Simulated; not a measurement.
AuCClO⁺, that is Au(CO)Cl with one electron fewer. Total charge 1; doublet. Geometry PBE-D4/def2-TZVP, that of the neutral singlet; atoms count from 1.

| atom | x (Å) | y (Å) | z (Å) |
| --- | --- | --- | --- |
| Au1 | 0.229 | -0.254 | 0.575 |
| C2 | -0.413 | 0.462 | -1.043 |
| O3 | -0.804 | 0.897 | -2.027 |
| Cl4 | 0.988 | -1.105 | 2.496 |

In the def2 sets Au takes a core potential; there is no spin–orbit coupling.

Question: Estimate the Mulliken populations from the PBE0/def2-TZVP orbitals of the program.

Answer: 
```json
{"atom": "Au1", "charge (e)": "0.60", "spin (α − β)": "0.11", "d electrons": "9.32"}
{"atom": "C2", "charge (e)": "0.10", "spin (α − β)": "-0.01", "d electrons": "–"}
{"atom": "O3", "charge (e)": "0.09", "spin (α − β)": "0.03", "d electrons": "–"}
{"atom": "Cl4", "charge (e)": "0.21", "spin (α − β)": "0.87", "d electrons": "–"}
```
Mulliken values and Mayer orders depend strongly on the basis.

Question: Where does the spin sit?

Answer: Summed by element: Au 0.11, C -0.01, O 0.03, Cl 0.87, of 1 unpaired in all. Largest on single atoms: Cl4 0.87, Au1 0.11, O3 0.03.

Question: And the Mayer bond orders between bonded heavy atoms (over 0.3)?

Answer: Au1–C2 1.01 (1.88 Å); Au1–Cl4 0.86 (2.23 Å); C2–O3 2.51 (1.14 Å).
